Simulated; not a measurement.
Ru(C5H4Me)(CO)2(GeH3) (C₈H₁₀GeO₂Ru), relaxed as a singlet with RKS r2SCAN-D4/def2-SVP, starting from the GFN2-xTB geometry. Force threshold 0.03 eV/Å.

In the def2 sets Ru takes a core potential; there is no spin–orbit coupling.

Start:

| atom | x (Å) | y (Å) | z (Å) |
| --- | --- | --- | --- |
| Ru1 | -0.1341 | 0.6440 | 0.2882 |
| C2 | -0.0001 | -0.9033 | -1.3477 |
| C3 | -0.8594 | -1.1717 | -2.5454 |
| C4 | 1.1977 | -0.1420 | -1.3341 |
| C5 | 1.8287 | -0.3093 | -0.0672 |
| C6 | 1.0360 | -1.2115 | 0.6891 |
| C7 | -0.1097 | -1.5462 | -0.0749 |
| H8 | -1.8856 | -1.3908 | -2.2548 |
| H9 | -0.4667 | -2.0374 | -3.0839 |
| H10 | -0.8616 | -0.3215 | -3.2254 |
| H11 | 1.6261 | 0.3657 | -2.1897 |
| H12 | 2.8381 | -0.0032 | 0.1790 |
| H13 | 1.3177 | -1.6600 | 1.6340 |
| H14 | -0.8177 | -2.3303 | 0.1665 |
| C15 | -1.9500 | 0.9932 | 0.2424 |
| O16 | -3.0799 | 1.1798 | 0.1882 |
| C17 | 0.1699 | 2.4541 | 0.0643 |
| O18 | 0.3687 | 3.5718 | -0.0944 |
| Ge19 | -0.0912 | 0.9306 | 2.6596 |
| H20 | 1.2883 | 0.9907 | 3.2783 |
| H21 | -0.6826 | -0.2043 | 3.4668 |
| H22 | -0.7326 | 2.1016 | 3.3611 |

(1) Estimate the energy that the relaxation releases and the steps that it takes.

(2) Does the start keep its bonding?

(3) Predict the relaxed structure.

Answers

(1) 36.4 kJ/mol, in 13 steps; 95 s on 4 threads of Arm Neoverse V2 on a shared host. No frequencies were taken in this run, so the end may be a saddle point.

(2) By distances, no bond broke or formed. The bond that changes most is Ru1–Ge19, from 2.39 to 2.47 Å (atoms count from 1).

(3) 
```xyz
22

Ru   -0.067    0.648    0.239
C     0.039   -0.978   -1.368
C    -0.950   -1.201   -2.467
C     1.226   -0.190   -1.435
C     1.935   -0.320   -0.188
C     1.188   -1.200    0.648
C     0.011   -1.593   -0.062
H    -1.964   -1.353   -2.071
H    -0.679   -2.100   -3.045
H    -0.975   -0.348   -3.160
H     1.546    0.401   -2.294
H     2.885    0.152    0.064
H     1.466   -1.518    1.654
H    -0.760   -2.272    0.304
C    -1.880    1.020    0.178
O    -3.021    1.208    0.111
C     0.363    2.451    0.204
O     0.661    3.568    0.155
Ge   -0.238    0.883    2.695
H     1.165    0.993    3.341
H    -0.909   -0.361    3.326
H    -1.041    2.111    3.173
```
Bond lengths: 7 × C–Ru 1.85 to 2.29 Å; 6 × C–C 1.43 to 1.50 Å; 2 × C–O 1.16 Å; 1 × Ge–Ru 2.47 Å; 7 × C–H 1.09 to 1.10 Å; 3 × Ge–H 1.54 to 1.55 Å.
